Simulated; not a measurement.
Two isomers of C3H7NSe: A = `C=C([SeH])CN`, B = `CC[Se]C=N`.

Computed with an electronic-structure code on PBE0-D4/def2-TZVP structures; ΔE is electronic, products minus reactants. CCSD(T)/CBS adds triple-zeta CCSD(T) − MP2 to the extrapolated MP2 energy (def2 sets, frozen cores). Functionals use def2-TZVPP. B3LYP here is the variant with VWN-RPA as its local correlation; programs differ in this. For Se outer-core shells are correlated without core-valence functions, which leaves a few kJ/mol of doubt a bond. Scalar relativity is left out up to krypton. Each species was taken in one conformer, which may not be the lowest.

Which isomer does CCSD(T)/CBS put lower? Give the gap. (Estimate.)

The program gave: B, by 5.4 kcal/mol.

Give E(B) − E(A) in kcal/mol with r2SCAN-D4, CCSD(T)/def2-TZVPP, MP2/def2-TZVPP, B2PLYP, PBE-D4, B3LYP, PBE0-D4. (Estimate.)

The program gave: r2SCAN-D4 -7.6, CCSD(T)/def2-TZVPP -6.0, MP2/def2-TZVPP -5.7, B2PLYP -7.1, PBE-D4 -7.6, B3LYP -7.6, PBE0-D4 -5.8. None reverses the order clearly.

Largest T1 diagnostic: 0.012.

The D4 term adds +0.9 kcal/mol with B3LYP and +0.5 kcal/mol with PBE0; it sums over pairs of atoms, weighted by their polarisabilities, and B3LYP, whose exchange is more repulsive, gets the larger term. From PBE to PBE0 (25 % exact exchange), in def2-TZVPP and without D4, E(B) − E(A) moves by +2.0 kcal/mol.

Wall times of runs on species here (12 atoms): PBE-D4/def2-TZVPP single point (2 runs), 2.5 to 3.7 s each; PBE0-D4/def2-TZVPP single point (2 runs), 3.1 to 4.7 s each; PBE0-D4/def2-TZVP relaxation (2 runs), 30 to 57 s each; CCSD(T)/def2-TZVPP single point (2 runs), 4.8 to 7.2 min each. They ran on 4 threads of Arm Neoverse V1 or Arm Neoverse V2. The hosts were shared, so the times are rough. The program was a development build.
